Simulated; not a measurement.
## Redistribution: C3H2F6 + CH2F2O → C3H3F5O + CHF3

Gas-phase species: C3H2F6 `FC(F)C(F)(F)C(F)F`, singlet; CH2F2O `OC(F)F`, singlet; C3H3F5O `OC(F)(C(F)F)C(F)F`, singlet; CHF3 (trifluoromethane) `FC(F)F`, singlet. The partners trade F for OH; both sit on C, so the bond types are kept.

Shapes, held fixed at every level: PBE0-D4/def2-TZVP. Flexible molecules stand in one conformer, not always the lowest. Programs: an electronic-structure code. The zero-point and thermal change to 298 K, harmonic and unscaled (PBE0-D4/def2-TZVP), is +0.3 kJ/mol.

| level | kind | ΔH(298 K) (kJ/mol) | less CCSD(T)/CBS estimate |
| --- | --- | --- | --- |
| r2SCAN-D4/def2-TZVPP | meta-GGA | -11.5 | +0.5 |
| B3LYP-D4/def2-TZVPP | global hybrid | -10.8 | +1.2 |
| B2PLYP/def2-TZVPP | double hybrid | -10.8 | +1.2 |
| MP2/def2-SVP | perturbation theory | -21.9 | -9.9 |
| CCSD(T)/def2-SVP | coupled cluster or CI | -20.5 | -8.5 |
| CCSD/def2-TZVPP | coupled cluster or CI | -12.0 | 0.0 |
| CCSD(T)/CBS estimate | coupled cluster or CI | -12.0 | 0.0 |

The highest level, CCSD(T)/CBS estimate, gives ΔH(298 K) = -12.0 kJ/mol; the levels span -21.9 to -10.8. The column of differences is taken from that level and isn't an error. No measured value is set beside it here. The CBS estimate extrapolates MP2 from def2-TZVPP and def2-QZVPP and adds CCSD(T) − MP2 in the triple-zeta set, cores frozen.

Time and hardware: 28 timed runs behind this (inputs of 5 to 12 atoms) needed 0.5 s to 3.5 min of wall time each (median 14 s), on 2 to 5 threads of AMD EPYC 7R13 or Arm Neoverse V2 (where recorded), plus one NVIDIA H100 GPU for 14 of the runs. Some hosts and some GPUs were shared with other jobs. The program was a development build.
